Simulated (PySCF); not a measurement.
# State search for GaAt⁺

Unrestricted PBE0; Ga def2-SVP, At def2-SVP with ECP60; scalar-relativistic core potentials (PySCF 2.14). Outer shells of the fragments: Ga+ 3d10 4s2; At 5d10 6s2 6p5.

Followed along the bond (rough minima from three points):

```
2Ms+1   unpaired  ⟨S²⟩ at the start  R at minimum (Å)  Te (eV)
    2        π ↑               0.75              3.17     0.00
    2        σ ↑               0.76              2.59     0.02
    4  σ ↑, π ↑↑               3.76              2.82     3.65
```

Solutions found at the starting distance of 2.730 Å, counted from the lowest of them; the search is not exhaustive and high or unbound solutions are not listed, so other states can lie among these:

```csv
2Ms+1,unpaired,term,E (eV),⟨S²⟩,⟨Lz²⟩,μ (D)
2,σ ↑,²Σ⁺,0.00,0.76,0.00,-6.27
2,π ↑,²Π,0.21,0.75,1.00,-3.64
4,"σ ↑, π ↑↑",mixed,3.59,3.76,2.01,-1.60
4,"σ ↑, π ↑↑",mixed,3.73,3.76,2.01,-1.61
2,"σ ↑, π ↑↓",mixed,3.89,1.75,2.01,-1.80
4,"σ ↑↑, π ↑",⁴Π,5.17,3.75,1.00,-1.76
```

A term symbol is given only where ⟨S²⟩ and ⟨Lz²⟩ are close to those of a pure state; real π, δ and φ orbitals otherwise mix terms. A positive dipole points towards At; it is taken about the centre of mass and depends on that origin.

Q: Compare the gap between the two lowest followed solutions at the starting distance with the gap between their minima.

A: At PBE0 the second solution (doublet, unpaired electrons σ ↑) lies -0.21 eV from the first (doublet, unpaired electrons π ↑) at 2.730 Å and +0.02 eV at the minima; the two curves relax by different amounts, since their minima lie near 2.59 and 3.17 Å. A gap this small is a tie at this level.

Spin–orbit coupling is left out, which matters for elements this heavy, above all for dissociation energies. Counting both spins, an empty level lies below a filled one in some of these solutions, because spin and occupation are held.

Run time: the PySCF run behind this (2 atoms in its input) took 16 s (wall time) on one thread of Arm Neoverse V1. The host was shared with other jobs, which can slow a run.
